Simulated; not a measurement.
Results of a calculation; reference values are marked as such.
All-electron atom: Hg+ in [Xe] 4f14 5d10 6s0.75 5f0.25 (fractional occupations, a model configuration). Code: a radial shooting solver on a logarithmic mesh with Libxc functionals. Model: scalar-relativistic Kohn-Sham, PW91, spin-polarised, spherical densities, point nucleus; open shells are filled with parallel spins first (spin-orbit coupling, left out, can overturn this in heavy ions).

Normalised radial functions P(r) = r R(r), r in bohr:

```
   r/bohr * 5p down, o 6s down, + 5f up (the largest magnitude, 1.06, reaches the edge; | marks zero, & curves that meet)
0.0007491                             &o
  0.00126                             &o
 0.002119                             &o
 0.003565                             +*o
 0.005997                             +*o
  0.01017                             + o*
   0.0171                             &    *
  0.02877                           o +      *
  0.04838                          o  +     *
  0.08138                          *  &
    0.138                  *          +   o
   0.2321                          o  +    *
   0.3904                         o   +             *
   0.6567           *                 +        o
    1.105  *                         o+
    1.873           o         *      +|
     3.15                o          +*|
    5.299                         +o  *
    8.912                     +       &
    14.99                       +     &
    25.42                            +&
```

5p down: eigenvalue -77.460 eV, 3 radial nodes at r = 0.0716, 0.207, 0.505 bohr, <r> = 1.04 bohr, 90 % of the charge inside 1.51 bohr. 6s down (empty): eigenvalue -15.898 eV, 5 radial nodes at r = 0.0194, 0.0780, 0.201, 0.455, 1.07 bohr, <r> = 2.48 bohr, 90 % of the charge inside 3.65 bohr. 5f up: eigenvalue -1.812 eV, 1 radial node at r = 0.673 bohr, <r> = 11.3 bohr, 90 % of the charge inside 16.3 bohr.

Timing: the calculation behind this took 0.53 s (wall time) on one thread (processor not recorded).
